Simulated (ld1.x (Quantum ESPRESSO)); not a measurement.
**BP86 ultrasoft dataset for Er (Z = 68), scalar-relativistic all-electron reference.**

ld1.x (Quantum ESPRESSO) 7.5 was run on this input:

```
&input
   title='Er', zed=68., rel=1, dft='BP', iswitch=3,
   config='[Xe] 4f12 5d0 6s1.75 6p0.25',
   nld=4, rlderiv=2.95, eminld=-6.0, emaxld=5.0, deld=0.02
 /
 &inputp
   pseudotype=3, tm=.true., lloc=-1, rcloc=1.65,
   nlcc=.true., rcore=0.90,
   which_augfun='PSQ', rmatch_augfun_nc=.true.,
   file_pseudopw='Er.UPF', file_wfcaegen='ae.wfc', file_wfcncgen='nc.wfc', file_beta='beta', file_chi='chi', file_wfcusgen='us.wfc'
 /
8
5S  1  0   2.00   0.00  1.70  1.80  0.0
6S  2  0   1.75   0.00  1.70  1.80  0.0
5P  2  1   6.00   0.00  2.15  2.30  0.0
6P  3  1   0.25   0.00  2.15  2.30  0.0
5D  3  2   0.00   0.00  2.20  2.70  0.0
5D  3  2   0.00   3.35  2.20  2.70  0.0
4F  4  3  12.00   0.00  1.10  1.35  0.0
4F  4  3   0.00   2.50  1.10  1.35  0.0
 &test
   configts(1)='4f12 5s2 5p6 5d0 6s1.75 6p0.25'
 /
```

Command:

```bash
ld1.x < Er.in > Er.out
```

Output (shortened: banner, matrices, multipoles, cross overlaps and the repeated all-electron block are left out):

```
Program LD1 v.7.5
     --------------------------- All-electron run ----------------------------

     Er
     scalar relativistic calculation

     atomic number is 68.00
     dft =BP   lsd =0 sic =0 latt =0  beta=0.20 tr2=1.0E-14
     Exchange-correlation= BP
                           (   1   1   1   1   0   0   0)
     mesh =1267 r(mesh) = 100.03222 a.u. xmin = -7.00 dx = 0.01250
     1 Ry =  13.60569312 eV, c = 137.03599908

     n l     nl                  e(Ry)          e(Ha)          e(eV)
     1 0     1S 1( 2.00)     -4217.7558     -2108.8779    -57385.4911
     2 0     2S 1( 2.00)      -708.5741      -354.2870     -9640.6412
     2 1     2P 1( 6.00)      -626.6700      -313.3350     -8526.2798
     3 0     3S 1( 2.00)      -158.7955       -79.3978     -2160.5235
     3 1     3P 1( 6.00)      -133.8840       -66.9420     -1821.5850
     4 0     4S 1( 2.00)       -31.3479       -15.6740      -426.5101
     4 1     4P 1( 6.00)       -23.1565       -11.5783      -315.0608
     3 2     3D 1(10.00)      -102.7130       -51.3565     -1397.4816
     5 0     5S 1( 2.00)        -3.8499        -1.9249       -52.3802
     5 1     5P 1( 6.00)        -1.9763        -0.9882       -26.8894
     4 2     4D 1(10.00)       -12.1888        -6.0944      -165.8365
     4 3     4F 1(12.00)        -0.2679        -0.1339        -3.6449
     5 2     5D 1( 0.00)        -0.0973        -0.0487        -1.3244
     6 0     6S 1( 1.75)        -0.3091        -0.1546        -4.2059
     6 1     6P 1( 0.25)        -0.1034        -0.0517        -1.4074

     final scf error:  4.6E-15 reached in  37 iterations

     Etot =  -26176.214664 Ry,  -13088.107332 Ha, -356145.543835 eV

     Ekin =   28383.261896 Ry,   14191.630948 Ha,  386173.951183 eV
     Encl =  -64240.210248 Ry,  -32120.105124 Ha, -874032.586790 eV
     Eh   =   10239.496275 Ry,    5119.748138 Ha,  139315.444054 eV
     Exc  =    -558.762587 Ry,    -279.381293 Ha,   -7602.352282 eV

     normalization and overlap integrals

     s(1S/1S) =  1.000000  <r> =   0.0204  <r2> =    0.0006  r(max) =   0.0128
     s(2S/2S) =  1.000000  <r> =   0.0864  <r2> =    0.0088  r(max) =   0.0728
     s(2P/2P) =  1.000000  <r> =   0.0767  <r2> =    0.0072  r(max) =   0.0596
     s(3S/3S) =  1.000000  <r> =   0.2253  <r2> =    0.0580  r(max) =   0.2081
     s(3P/3P) =  1.000000  <r> =   0.2245  <r2> =    0.0584  r(max) =   0.2030
     s(4S/4S) =  1.000000  <r> =   0.5081  <r2> =    0.2914  r(max) =   0.4750
     s(4P/4P) =  1.000000  <r> =   0.5390  <r2> =    0.3306  r(max) =   0.4931
     s(3D/3D) =  1.000000  <r> =   0.2038  <r2> =    0.0487  r(max) =   0.1662
     s(5S/5S) =  1.000000  <r> =   1.2529  <r2> =    1.7700  r(max) =   1.1113
     s(5P/5P) =  1.000000  <r> =   1.4971  <r2> =    2.5606  r(max) =   1.2751
     s(4D/4D) =  1.000000  <r> =   0.5838  <r2> =    0.3958  r(max) =   0.5120
     s(4F/4F) =  1.000000  <r> =   0.8320  <r2> =    0.9738  r(max) =   0.5120
     s(5D/5D) =  1.000000  <r> =   3.4959  <r2> =   15.8721  r(max) =   2.1022
     s(6S/6S) =  1.000000  <r> =   3.9686  <r2> =   17.9689  r(max) =   3.3384
     s(6P/6P) =  1.000000  <r> =   5.7036  <r2> =   37.5293  r(max) =   4.6786

     ------------------------ End of All-electron run ------------------------

     --------------------- Generating US pseudopotential ---------------------

      Generating local potential from pseudized AE potential:
      Matching radius rcloc =   1.6500

      Local pseudo, rcloc= 1.658 Estimated cut-off energy=     9.09 Ry

      Computing core charge for nlcc:

       r > 0.91 : true rho core
       r < 0.91 : rho core = a sin(br)/r    a=  19.78  b=   3.01

      Integrated core pseudo-charge :   7.46
      Wfc-us  5S rcutus= 1.787  Estimated cut-off energy=    16.67 Ry
      Wfc-us  6S rcutus= 1.787  Estimated cut-off energy=    31.95 Ry
      Wfc-us  5P rcutus= 2.294  Estimated cut-off energy=    16.07 Ry
      Wfc-us  6P rcutus= 2.294  Estimated cut-off energy=    29.36 Ry
      Wfc-us  5D rcutus= 2.733  Estimated cut-off energy=    15.05 Ry
      Wfc-us  5D rcutus= 2.733  Estimated cut-off energy=    14.56 Ry
      Wfc-us  4F rcutus= 1.357  Estimated cut-off energy=    86.40 Ry
      Wfc-us  4F rcutus= 1.357  Estimated cut-off energy=   148.29 Ry

     Q pseudized with Bessel functions
     Expected ecutrho=     539.4079 due to l1=  3   l2=  3

     ------------------- End of pseudopotential generation -------------------

     Computing logarithmic derivative in   2.96466
     Computing logarithmic derivative in   2.96466
     Computing the partial wave expansion
     R is outside the sphere for l=    0 j= 0.00
     R is outside the sphere for l=    0 j= 0.00
     R is outside the sphere for l=    1 j= 0.00
     R is outside the sphere for l=    1 j= 0.00
     R is outside the sphere for l=    2 j= 0.00
     R is outside the sphere for l=    2 j= 0.00
     R is outside the sphere for l=    3 j= 0.00
     R is outside the sphere for l=    3 j= 0.00

     ---------------------- Testing the pseudopotential ----------------------

     Er
     scalar relativistic calculation

     atomic number is 68.00   valence charge is 22.00
     dft =BP   lsd =0 sic =0 latt =0  beta=0.20 tr2=1.0E-14
     mesh =1267 r(mesh) = 100.03222 xmin = -7.00 dx = 0.01250

     n l     nl             e AE (Ry)        e PS (Ry)    De AE-PS (Ry)
     4 3     4F   1(12.00)       -0.26789       -0.26786       -0.00003
     1 0     5S   1( 2.00)       -3.84987       -3.84984       -0.00003
     2 1     5P   1( 6.00)       -1.97633       -1.97631       -0.00003
     3 2     5D   1( 0.00)       -0.09734       -0.09733       -0.00001
     2 0     6S   1( 1.75)       -0.30913       -0.30912       -0.00001
     3 1     6P   1( 0.25)       -0.10344       -0.10344       -0.00000

     eps = 8.7E-15  iter = 11

     Etot =  -26176.214664 Ry,  -13088.107332 Ha, -356145.543835 eV
     Etotps =  -406.321137 Ry,    -203.160568 Ha,   -5528.280695 eV

     Ekin =      85.805234 Ry,      42.902617 Ha,    1167.439681 eV
     Encl =    -894.254381 Ry,    -447.127191 Ha,  -12166.950686 eV
     Ehrt =     375.266006 Ry,     187.633003 Ha,    5105.754114 eV
     Ecxc =     -61.641199 Ry,     -30.820600 Ha,    -838.671243 eV
     (Ecc =     -15.303903 Ry,      -7.651951 Ha,    -208.220204 eV)
     Epseu=      88.503204 Ry,      44.251602 Ha,    1204.147439 eV

     ---------------------- End of pseudopotential test ----------------------
```

The ghost test of this file was not conclusive. Its overlap operator is not positive definite in a basis up to 400 Ry (lowest eigenvalue p -0.11), so the file is unfit for use: the generalised eigenproblem breaks down once the basis is large enough, and its test numbers describe a broken file.

Generation and configuration tests took about 4.9 s on one core of a shared server CPU.
